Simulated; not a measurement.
The first iterations of a band of FH + H9NSi3 (15 atoms, charge 0, multiplicity 1).

These are results of an electronic-structure code, RKS B3LYP-D4/def2-SVP, not measurements.

```
movable images  : 5
climbing image  : yes
spring          : 5.0 eV/Å²
optimiser       : quadratic models (default)
start path      : through a guess of the saddle point
force threshold : 0.05 eV/Å
iteration limit : 60
end points      : relaxed
```

First end point:

```xyz
15
Properties=species:S:1:pos:R:3
Si -0.142 0.072 0.006
Si -0.131 0.257 2.372
H -1.492 0.226 2.992
H 0.640 -0.876 3.010
H 0.554 1.510 2.817
Si 2.094 0.112 -0.739
H 2.411 -1.047 -1.620
H 2.300 1.373 -1.522
H 3.043 0.144 0.412
N -0.997 1.375 -0.778
H -2.002 1.474 -0.662
H -0.556 2.285 -0.866
H -0.841 -1.201 -0.334
F 1.521 -2.292 1.007
H 1.340 -1.935 1.851
```

Last end point:

```xyz
15
Properties=species:S:1:pos:R:3
Si -0.030 -0.396 -0.896
Si 0.177 0.033 3.149
H -1.206 -0.469 2.932
H 0.534 -0.086 4.592
H 0.245 1.477 2.769
Si 2.264 0.006 -1.184
H 3.024 -1.267 -1.349
H 2.490 0.864 -2.386
H 2.787 0.728 0.016
N -0.740 1.017 -0.228
H -1.745 1.163 -0.203
H -0.259 1.601 0.448
H -0.782 -0.754 -2.130
F -0.167 -1.708 0.086
H 1.150 -0.733 2.328
```

| iteration | highest image above the first end (eV) | largest band force component (eV/Å) |
| --- | --- | --- |
| 1 | 3.607 | 3.643 |
| 2 | 2.364 | 1.771 |
| 3 | 1.946 | 1.111 |
| 4 | 1.784 | 1.224 |
| 5 | 1.628 | 0.668 |
| 6 | 1.506 | 0.616 |
| 7 | 1.515 | 0.779 |

Question: Does the band converge within its limit, and where does its top end?

Answer: It converged. It ended after 21 iterations with the highest image 1.360 eV above the first end. Neighbouring images differ by up to 2.2 eV, so the band resolves the path poorly. A vibrational analysis at the climbing image gives one clearly imaginary mode, 1063i cm⁻¹: a first-order saddle point. The orbitals stay closed-shell, which can raise the energy where a bond breaks towards radicals; this wasn't checked here.

Run time: 6.4 min on 4 threads of Arm Neoverse N1 (shared host), peak memory 0.37 GiB.
